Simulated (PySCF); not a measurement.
**Ionisation energy of No⁹⁰⁺ by level of theory**

No⁹⁰⁺ [Ne] 3s2 → No⁹¹⁺ [Ne] 3s1 [3s1/2^1, M_J = 1/2], as a difference of total energies. Calculation: PySCF 2.14, in an uncontracted even-tempered set (17 s from 42 bohr⁻², ratio 2.4; 15 p from 54 bohr⁻², ratio 2.4; 4 d from 170 bohr⁻², ratio 2.6; 4 f from 260 bohr⁻², ratio 2.6); the two-component X2C-1e Hamiltonian. Correlated levels: 1s2 frozen; the 50 highest virtual spinors dropped. "Screened" scales the spin-orbit matrix elements by Boettger's factors to mimic the two-electron term; Breit and QED terms are absent.

```
                    method  ionisation energy (eV)
           GHF (spin-free)                 15657.7
          GMP2 (spin-free)                 15660.6
 GHF (screened spin-orbit)                 15652.2
GMP2 (screened spin-orbit)                 15656.4
```

Question: How much does correlation contribute at GMP2 (screened spin-orbit)?

Answer: 15656.4 − (15652.2) = 4.2 eV, measured against GHF (screened spin-orbit).

Breit and QED terms and the two-electron picture change are absent.

For comparison: 15600 ± 300 eV (theoretical estimate listed by NIST; NIST Atomic Spectra Database, ionization energies).
